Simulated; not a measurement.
Input (B3LYP-D3(BJ)/def2-TZVP):

Input:
```yaml
crystal:
  periodic: [false, false, false]
  atoms:
    - {symbol: Si, position_ang: [0.07279899, 1.29246806, 0.99838058]}
    - {symbol: H, position_ang: [-0.27368594, 2.66110740, 0.57524688]}
    - {symbol: Si, position_ang: [0.05124526, -0.61073846, -0.20751399]}
    - {symbol: H, position_ang: [0.94992798, -0.62986111, -1.37514272]}
    - {symbol: H, position_ang: [-1.26154839, -1.00580196, -0.74761879]}
    - {symbol: H, position_ang: [0.49139917, -1.66289826, 0.71512920]}
basis:
  gaussian:
    orbitals: def2-TZVP
hamiltonian:
  xc: b3lyp
  dispersion: d3bj
magnetization: {spin_polarized: true, initial_magnetization: 2}
relax: {f_tol: 0.002, max_steps: 150}
```

Output:

```
Functional definition: B3LYP
integrals: 0.02 GiB planned
698 factors; their error is unknown
mean field: 0.33 GiB planned
mean field evaluation 1: about -15818.2714 eV, gradient 1.0e1 eV
mean field evaluation 2: about -15818.7636 eV, gradient 7.2e0 eV
mean field evaluation 4: about -15819.1765 eV, gradient 2.9e-1 eV
mean field evaluation 8: about -15819.2289 eV, gradient 1.2e-2 eV
mean field -15819.22893891 eV, -581.3459408465 hartree, gradient 5.5e-5 eV, S^2 2.004307; 0 other end points of the search recorded, 0 dependent functions left out
the calculation of the forces begins
reference -15819.22917849 eV, -581.3459496510 hartree; 17, 15 occupied and 81, 83 virtual orbitals, 698 factors
relax step   1: F+E_penalty+E_count = -15819.43783204 eV  Δ(F+E_penalty+E_count) = +0.000e0 eV  max|allowed force component| = 6.180e-1 eV/Å  Δτ_max = 0.0000 Å  (26 SCF iters, accepted)
these checks for a lower state are left out or cut short: starts, cluster_reference, orbital_swaps, neighbouring_geometries, increment
integrals: 0.02 GiB planned
698 factors; their error is unknown
mean field: 0.33 GiB planned
mean field evaluation 16: about -15819.2323 eV, gradient 3.2e-2 eV
mean field -15819.28210926 eV, -581.3478948206 hartree, gradient 1.5e-5 eV, S^2 2.004053; 0 other end points of the search recorded, 0 dependent functions left out
the calculation of the forces begins
reference -15819.28235068 eV, -581.3479036929 hartree; 17, 15 occupied and 81, 83 virtual orbitals, 698 factors
relax step   2: F+E_penalty+E_count = -15819.49085340 eV  Δ(F+E_penalty+E_count) = -5.302e-2 eV  max|allowed force component| = 1.997e-1 eV/Å  Δτ_max = 0.0686 Å  (30 SCF iters, accepted)
these checks for a lower state are left out or cut short: starts, cluster_reference, orbital_swaps, neighbouring_geometries, increment
integrals: 0.02 GiB planned
698 factors; their error is unknown
mean field: 0.33 GiB planned
mean field -15819.29136173 eV, -581.3482348428 hartree, gradient 5.7e-5 eV, S^2 2.004037; 0 other end points of the search recorded, 0 dependent functions left out
the calculation of the forces begins
reference -15819.29160488 eV, -581.3482437785 hartree; 17, 15 occupied and 81, 83 virtual orbitals, 698 factors
relax step   3: F+E_penalty+E_count = -15819.49876866 eV  Δ(F+E_penalty+E_count) = -7.915e-3 eV  max|allowed force component| = 3.965e-2 eV/Å  Δτ_max = 0.0559 Å  (27 SCF iters, accepted)
these checks for a lower state are left out or cut short: starts, cluster_reference, orbital_swaps, neighbouring_geometries, increment
integrals: 0.02 GiB planned
698 factors; their error is unknown
mean field: 0.33 GiB planned
mean field -15819.29201794 eV, -581.3482589582 hartree, gradient 5.7e-5 eV, S^2 2.004001; 0 other end points of the search recorded, 0 dependent functions left out
the calculation of the forces begins
reference -15819.29226181 eV, -581.3482679201 hartree; 17, 15 occupied and 81, 83 virtual orbitals, 698 factors
relax step   4: F+E_penalty+E_count = -15819.49982062 eV  Δ(F+E_penalty+E_count) = -1.052e-3 eV  max|allowed force component| = 2.614e-2 eV/Å  Δτ_max = 0.0247 Å  (27 SCF iters, accepted)
these checks for a lower state are left out or cut short: starts, cluster_reference, orbital_swaps, neighbouring_geometries, increment
integrals: 0.02 GiB planned
698 factors; their error is unknown
mean field: 0.33 GiB planned
mean field evaluation 32: about -15819.2425 eV, gradient 2.0e-1 eV
mean field -15819.29202780 eV, -581.3482593205 hartree, gradient 2.2e-5 eV, S^2 2.004014; 0 other end points of the search recorded, 0 dependent functions left out
the calculation of the forces begins
reference -15819.29227189 eV, -581.3482682904 hartree; 17, 15 occupied and 81, 83 virtual orbitals, 698 factors
relax step   5: F+E_penalty+E_count = -15819.49999601 eV  Δ(F+E_penalty+E_count) = -1.754e-4 eV  max|allowed force component| = 1.220e-2 eV/Å  Δτ_max = 0.0084 Å  (25 SCF iters, accepted)
these checks for a lower state are left out or cut short: starts, cluster_reference, orbital_swaps, neighbouring_geometries, increment
integrals: 0.02 GiB planned
698 factors; their error is unknown
mean field: 0.33 GiB planned
mean field -15819.29203048 eV, -581.3482594190 hartree, gradient 3.2e-5 eV, S^2 2.004011; 0 other end points of the search recorded, 0 dependent functions left out
the calculation of the forces begins
reference -15819.29227459 eV, -581.3482683897 hartree; 17, 15 occupied and 81, 83 virtual orbitals, 698 factors
relax step   6: F+E_penalty+E_count = -15819.49999992 eV  Δ(F+E_penalty+E_count) = -3.911e-6 eV  max|allowed force component| = 1.937e-3 eV/Å  Δτ_max = 0.0006 Å  (21 SCF iters, accepted)
integrals: 0.02 GiB planned
698 factors; their error is unknown
mean field: 0.33 GiB planned
mean field -15819.29203048 eV, -581.3482594190 hartree, gradient 3.2e-5 eV, S^2 2.004011; 1 other end points of the search recorded, 0 dependent functions left out
the calculation of the forces begins
reference -15819.29227459 eV, -581.3482683897 hartree; 17, 15 occupied and 81, 83 virtual orbitals, 698 factors
Total energy: -15819.50024403 eV, -581.3559111257 hartree
Atom 0 at     0.088022     1.309503     1.061591 Å, force     0.000173    -0.001255    -0.000579 eV/Å
Atom 1 at    -0.297433     2.623717     0.472924 Å, force    -0.000319     0.000908    -0.000159 eV/Å
Atom 2 at     0.059602    -0.645947    -0.200858 Å, force     0.000431     0.000577     0.001937 eV/Å
Atom 3 at     0.985594    -0.556019    -1.357485 Å, force     0.000469     0.000061    -0.000590 eV/Å
Atom 4 at    -1.303581    -0.942890    -0.707699 Å, force    -0.000682    -0.000029    -0.000285 eV/Å
Atom 5 at     0.497933    -1.744089     0.690008 Å, force    -0.000073    -0.000262    -0.000324 eV/Å
Dipole moment:     0.001266    -0.034154    -0.015673 e Å
```
